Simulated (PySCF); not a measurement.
# Electric field gradients of closo-1-TeB9 (no H on Te)

Cartesian coordinates in Å; atom numbers follow the order of the lines, from 1:
```xyz
19

B     0.189    0.667   -1.462
B    -0.254    1.014    1.246
B     1.332    0.916    0.106
B     1.080   -0.650   -0.682
B    -0.749   -0.751   -0.968
B     0.782   -0.417    1.134
Te   -0.092    2.612   -0.346
B    -1.047   -0.518    0.847
B     0.054   -1.679    0.230
B    -1.396    0.765   -0.323
H     0.358    0.913   -2.624
H    -0.449    1.546    2.303
H     2.437    1.364    0.230
H     2.006   -1.128   -1.280
H    -1.390   -1.316   -1.813
H     1.454   -0.692    2.091
H    -1.945   -0.881    1.557
H     0.096   -2.864    0.387
H    -2.528    1.092   -0.549
```

[PySCF 2.14.0: field gradients with picture change; PBE0/pcSseg-1 (x2c-TZVPall-2c with s functions decontracted on Te), two-component X2C with spin–orbit coupling (screened-nuclear two-electron part), gas phase, finite nuclei, structure from PBE0-D3(BJ)/def2-SVP]

Quadrupole moments (barn): 11B 0.04059.

Problem. Give Vzz, the asymmetry η and eQq/h.

Solution. 
```tsv
nucleus	atoms	Vzz (au)	η	eQq/h (MHz)
11B	B1/B2/B3/B10	-0.215	0.25	-2.05
11B	B4/B5/B6/B8	-0.134	0.95	-1.28
11B	B9	-0.183	0.00	-1.74
```

Problem. What do the heavy atoms' gradients become without picture change?

Solution. 
```csv
atoms,with picture change,without
Te7,1.034,1.126
```

Vzz in au. Without picture change the untransformed operator acts on decoupled orbitals, whose amplitude near the nucleus is too large.

The PySCF run behind this (19 atoms in its input) took 9.3 min on one thread of Arm Neoverse V1, with a peak memory of 2.1 GiB. The host was shared with other jobs, which can slow a run.
